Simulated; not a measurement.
Results of a calculation; reference values are marked as such.
Species: Pa42+. Configuration: [Kr] 4d10 4f2.5 5p0.5 (fractional occupations, a model configuration).

Code: a radial shooting solver on a logarithmic mesh with Libxc functionals. Model: Dirac Kohn-Sham, XLYP, spin-unpolarised, spherical densities, point nucleus; open shells fill j = l - 1/2 first.

Energy parts (eV):
| part | energy |
|---|---|
| total | -713662.92 |
| kinetic | 876941.59 |
| electron-nucleus | -1751486.45 |
| Hartree | 171718.71 |
| exchange-correlation | -10836.78 |

Orbitals (lengths in bohr, moments of r in powers of bohr; r(90%) holds 90 % of the orbital's charge):
orbital  occ.  eigenvalue (eV)  <1/r>  r(90%)  small-component weight
1s1/2       2        -114596.2  120.7  0.0256                1.24e-01
2s1/2       2        -22765.96  30.41  0.0908                2.93e-02
2p1/2       2        -22003.86  30.30  0.0788                2.94e-02
2p3/2       4        -18375.22  22.50  0.0922                2.49e-02
3s1/2       2        -7041.085  11.13   0.219                1.01e-02
3p1/2       2        -6699.758  11.02   0.211                1.01e-02
3p3/2       4        -5856.074  8.969   0.236                8.79e-03
3d3/2       4        -5320.663  8.854   0.211                8.64e-03
3d5/2       6        -5148.410  8.438   0.218                8.32e-03
4s1/2       2        -2940.827  5.056   0.441                4.10e-03
4p1/2       2        -2788.288  4.960   0.440                4.01e-03
4p3/2       4        -2535.371  4.262   0.480                3.57e-03
4d3/2       4        -2296.760  4.126   0.475                3.40e-03
4d5/2       6        -2246.545  3.984   0.486                3.30e-03
4f5/2     2.5        -1953.500  3.789   0.457                3.00e-03
4f7/2       0        -1938.655  3.737   0.461                2.96e-03
5p1/2     0.5        -1513.529  2.661   0.782                1.92e-03
5p3/2       0        -1415.542  2.382   0.836                1.76e-03

The highest occupied level is 5p1/2 at -1513.5 eV. The configuration is held as typed, so some empty levels lie below it. Summed over all electrons, <r^2> = 3.091 bohr^2, which gives a Langevin (diamagnetic) susceptibility term of -2.45 x 10^-6 cm^3/mol.

The calculation behind this took 0.12 s of wall time on one thread (processor not recorded).
